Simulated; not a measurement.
Cf2+, 96 electrons, occupied as [Hg] 5f10 6p5.5 7p0.5 (fractional occupations, a model configuration).

Calculated with a radial shooting solver on a logarithmic mesh with Libxc functionals: Dirac Kohn-Sham, PBE, spin-unpolarised, spherical densities, point nucleus; open shells fill j = l - 1/2 first.

Energy parts (hartree):
part                       energy
total                 -33108.1219
kinetic                42295.0197
electron-nucleus      -87037.8475
Hartree                12174.1175
exchange-correlation    -539.4115

Orbitals (lengths in bohr, moments of r in powers of bohr; <r^-3> diverges for s and p1/2; r(max) is where P^2 peaks):
orbital,occ.,eigenvalue (hartree),<r^2>,<r^-3>,r(max)
1s1/2,2,-4978.437,0.0002170,-,0.007182
2s1/2,2,-953.1839,0.003165,-,0.04389
2p1/2,2,-920.4633,0.002151,-,0.03074
2p3/2,4,-726.6695,0.003310,44570,0.04050
3s1/2,2,-245.7694,0.02055,-,0.1244
3p1/2,2,-230.9911,0.01835,-,0.1147
3p3/2,4,-185.5912,0.02440,11370,0.1340
3d3/2,4,-162.9849,0.01816,2036,0.1025
3d5/2,6,-154.1438,0.01975,1506,0.1075
4s1/2,2,-65.27871,0.09405,-,0.2761
4p1/2,2,-58.51592,0.09314,-,0.2716
4p3/2,4,-46.30626,0.1192,3107,0.3081
4d3/2,4,-35.79523,0.1167,529.6,0.2949
4d5/2,6,-33.60787,0.1247,380.3,0.3050
4f5/2,6,-19.76036,0.1142,97.56,0.2557
4f7/2,8,-19.16097,0.1179,90.50,0.2600
5s1/2,2,-15.31115,0.3889,-,0.5643
5p1/2,2,-12.56944,0.4168,-,0.5772
5p3/2,4,-9.47088,0.5345,783.7,0.6506
5d3/2,4,-5.50323,0.6539,113.5,0.6918
5d5/2,6,-5.04413,0.7031,79.96,0.7150
5f5/2,6,-0.78516,1.639,10.37,0.8644
5f7/2,4,-0.72499,1.764,9.265,0.8828
6s1/2,2,-2.67169,1.894,-,1.189
6p1/2,2,-1.86594,2.366,-,1.291
6p3/2,3.5,-1.38099,3.284,114.6,1.502
7p1/2,0.5,-0.44885,16.80,-,3.468
7p3/2,0,-0.38834,21.66,15.44,4.006

The highest occupied level is 7p1/2 at -12.214 eV. The density falls to 0.001 e/bohr^3 at r = 4.03 bohr. Summed over all electrons, <r^2> = 59.97 bohr^2, which gives a Langevin (diamagnetic) susceptibility term of -47.5 x 10^-6 cm^3/mol.

Time and hardware: the calculation behind this took 0.26 s of wall time on one thread (processor not recorded).
